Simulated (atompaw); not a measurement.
## astatine (At): PAW (atompaw) pseudisation with PBE, scalar-relativistic reference atom.

* Element: astatine
* Generator: atompaw 4.2.0.5
* Type: PAW
* Functional: PBE
* Relativity: scalar-relativistic
* Frozen core: [Xe] 4f14 5d10
* Valence charge: 7
* Reference configuration: 6s2 6p5
* Partial waves: 6s (bound): rc 2.20 bohr; 6s channel at -0.7 Ry: rc 2.20 bohr; 6p (bound): rc 2.20 bohr; 6p channel at 0.1 Ry: rc 2.20 bohr; 6d channel at -0.02 Ry: rc 2.20 bohr
* Local potential: bessel scheme, radius 2.10 bohr
* Core correction: smooth core density matched at 1.60 bohr
* Augmentation charge: sinc compensation charge, radius 1.80 bohr; PAW radius 2.20 bohr; waves and projectors: custom polynom gramschmidtortho

All-electron outer shells of the reference configuration (PBE, scalar-relativistic, ld1.x):

```json
{"shell": "5p", "level (eV)": "-116.83", "outermost node (bohr)": "0.46", "outermost maximum (bohr)": "0.82"}
{"shell": "5d", "level (eV)": "-39.62", "outermost node (bohr)": "0.49", "outermost maximum (bohr)": "0.97"}
{"shell": "6s", "level (eV)": "-19.37", "outermost node (bohr)": "0.93", "outermost maximum (bohr)": "1.70"}
{"shell": "6p", "level (eV)": "-6.67", "outermost node (bohr)": "1.07", "outermost maximum (bohr)": "2.19"}
```

Task: Does the generator finish with these settings?

Result: Yes, a potential is produced.

Task: Estimate the cutoffs (Ry, on a coarse ladder) from which the occupation-weighted sum of valence levels, in a spherical-Bessel basis at the reference potential, stays within 10 and 1 mRy of its value at 400 Ry.

Result: 15 Ry and 21 Ry.

Task: Does the potential have ghost states?

Result: No extra level below or beside the all-electron valence levels (s, p, d, f tested). The logarithmic derivative shows an extra or strongly shifted pseudo pole above the reference energy (d near 1.19 Ry).

Task: Is the overlap operator S = 1 + Σ q|β⟩⟨β| positive definite (Bessel basis up to 400 Ry)?

Result: Yes: its lowest eigenvalue is 0.07 (s channel).

Task: Which valence shell sets the plane-wave cutoff?

Result: 6p: its level needs 15 Ry to come within 1 mRy, against 12 Ry for 6s.

The atompaw run behind this needed 7.2 s (wall time) on one thread (processor not recorded).
